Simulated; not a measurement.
Values are calculated unless marked as measured or tabulated.
Coulomb parameter of the 3d shell of neutral cobalt in the model configuration [Ar] 3d7.5 4s1.5, as a second difference U = [E(n + 0.25) + E(n - 0.25) - 2 E(n)] / (0.25)^2 with all orbitals relaxed. "Bare": the charge of the atom changes with n. "Screened": the 4s shell takes up the change at fixed total charge, which measures U(3d,3d) + U(4s,4s) - 2 U(3d,4s). Level of theory: scalar-relativistic Kohn-Sham, PBE, spin-unpolarised, spherical densities, finite nucleus; Fermi nuclear charge, rms radius 3.7875 fm (a radial shooting solver on a logarithmic mesh with Libxc functionals). Estimate both.

Answer. U(bare) = 11.540 eV, U(screened by 4s) = 2.874 eV, against the Slater integral F0(3d,3d) = 23.114 eV with frozen orbitals. The step up makes a negative ion, whose loosely bound charge lowers the bare value.

Run times: 5 timed runs behind this took 0.09 to 0.1 s of wall time each (median 0.09 s), on one thread (processor not recorded).
